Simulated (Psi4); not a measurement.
Cl$_{2}$Hg (SMILES [Cl][Hg][Cl]), singlet, at a GFN2-xTB geometry (such geometries of metal compounds can be far from the true shape) (core potentials on Hg).

Here is a job for Psi4.
```
memory 2 GB

molecule mol {
0 1
  Hg    0.000000    0.000000    0.000000
  Cl    0.000000    0.000000    2.301269
  Cl   -0.000000   -0.000000   -2.301269
}

set basis def2-sv(p)
set reference rks

energy('m06-2x')
print_variables()
```

### Question
Predict the total energy from Psi4 1.11 with M06-2X/def2-SV(P).

### Answer
-1073.5060 Eh

### Question
What is the computed number of basis functions (M06-2X/def2-SV(P))?

### Answer
61
